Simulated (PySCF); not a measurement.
Cl₅OSi₂, charge +1, singlet, at a GFN2-xTB geometry (a state made from the parent by changing its charge); WB97X/STO-3G in PySCF.

PySCF was given this input:
```python
from pyscf import gto, scf, dft

mol = gto.M(
    atom='''
Cl
Si 1 1.930819
Cl 2 1.930584 1 128.542961
O  2 1.558912 3 115.655983 1 179.940249
Si 4 1.753683 3 144.799166 2 178.391089
Cl 5 1.976472 4 101.824108 3 -49.064796
Cl 5 1.976468 4 102.611529 6 -119.743321
Cl 5 1.976013 4 101.615946 6 120.249887
''',
    basis='sto-3g',
    charge=1,
    spin=0,
    verbose=3,
)

mf = dft.RKS(mol)
mf.xc = 'wb97x'
mf.kernel()
mf.analyze()
```

Task: Write the output that PySCF gives for this input, abridged.

Result: 
```
converged SCF energy = -2922.39371661071
**** MO energy ****
MO #1   energy= -100.718936334241  occ= 2
MO #2   energy= -100.718746484798  occ= 2
MO #3   energy= -100.631642906351  occ= 2
MO #4   energy= -100.630806560819  occ= 2
MO #5   energy= -100.629619896192  occ= 2
MO #6   energy= -65.8322744771221  occ= 2
MO #7   energy= -65.815388111647   occ= 2
MO #8   energy= -19.2048479426265  occ= 2
MO #9   energy= -9.62944258192243  occ= 2
MO #10  energy= -9.6292787639112   occ= 2
MO #11  energy= -9.54776160059705  occ= 2
MO #12  energy= -9.54697007414257  occ= 2
MO #13  energy= -9.54580214445436  occ= 2
MO #14  energy= -7.41082390732985  occ= 2
MO #15  energy= -7.41065947293691  occ= 2
MO #16  energy= -7.39536943513546  occ= 2
MO #17  energy= -7.39511267261185  occ= 2
MO #18  energy= -7.39399855488833  occ= 2
MO #19  energy= -7.39382283772009  occ= 2
MO #20  energy= -7.32875672199898  occ= 2
MO #21  energy= -7.32794412410392  occ= 2
MO #22  energy= -7.32675129589304  occ= 2
MO #23  energy= -7.31315190909644  occ= 2
MO #24  energy= -7.31281709216891  occ= 2
MO #25  energy= -7.31237678267305  occ= 2
MO #26  energy= -7.31204415600301  occ= 2
MO #27  energy= -7.31120807071589  occ= 2
MO #28  energy= -7.31090163004491  occ= 2
MO #29  energy= -5.64437536397973  occ= 2
MO #30  energy= -5.61733429497347  occ= 2
MO #31  energy= -3.9491264071498   occ= 2
MO #32  energy= -3.94533829102648  occ= 2
MO #33  energy= -3.94338070115934  occ= 2
MO #34  energy= -3.91989686893359  occ= 2
MO #35  energy= -3.9197389053916   occ= 2
MO #36  energy= -3.91725795496394  occ= 2
MO #37  energy= -1.34581438049894  occ= 2
MO #38  energy= -1.20364563237244  occ= 2
MO #39  energy= -1.17022608841013  occ= 2
MO #40  energy= -1.15950071977164  occ= 2
MO #41  energy= -1.1026403609109   occ= 2
MO #42  energy= -1.10122044658377  occ= 2
MO #43  energy= -0.893235950579496 occ= 2
MO #44  energy= -0.783880525477042 occ= 2
MO #45  energy= -0.736514825754006 occ= 2
MO #46  energy= -0.733852492044316 occ= 2
MO #47  energy= -0.712182842438207 occ= 2
MO #48  energy= -0.680868728670136 occ= 2
MO #49  energy= -0.674083102970425 occ= 2
MO #50  energy= -0.642059491632347 occ= 2
MO #51  energy= -0.626496914393881 occ= 2
MO #52  energy= -0.625503106261573 occ= 2
MO #53  energy= -0.599490262261677 occ= 2
MO #54  energy= -0.592189631609431 occ= 2
MO #55  energy= -0.585646050219615 occ= 2
MO #56  energy= -0.570851662928767 occ= 2
MO #57  energy= -0.570019645870975 occ= 2
MO #58  energy= -0.563658073598829 occ= 2
MO #59  energy= -0.561574812502374 occ= 2
MO #60  energy= -0.556263334489822 occ= 2
MO #61  energy= -0.144345118990988 occ= 0
MO #62  energy= -0.135520738380522 occ= 0
MO #63  energy= -0.0425268688147765 occ= 0
MO #64  energy= 0.0336076173988649 occ= 0
MO #65  energy= 0.0939298099377279 occ= 0
MO #66  energy= 0.111098624724672  occ= 0
MO #67  energy= 0.159650822227781  occ= 0
MO #68  energy= 0.238982182815385  occ= 0
 ** Mulliken atomic charges  **
charge of    0Cl =     -0.03348
charge of    1Si =      0.93162
charge of    2Cl =     -0.03312
charge of    3O =     -0.31655
charge of    4Si =      0.87450
charge of    5Cl =     -0.14121
charge of    6Cl =     -0.14161
charge of    7Cl =     -0.14014

WARN: System has nonzero charge 1; the dipole moment is origin-dependent.
Location of origin: [0. 0. 0.]

Dipole moment(X, Y, Z, Debye): 11.07851,  0.02745, -3.80266
```
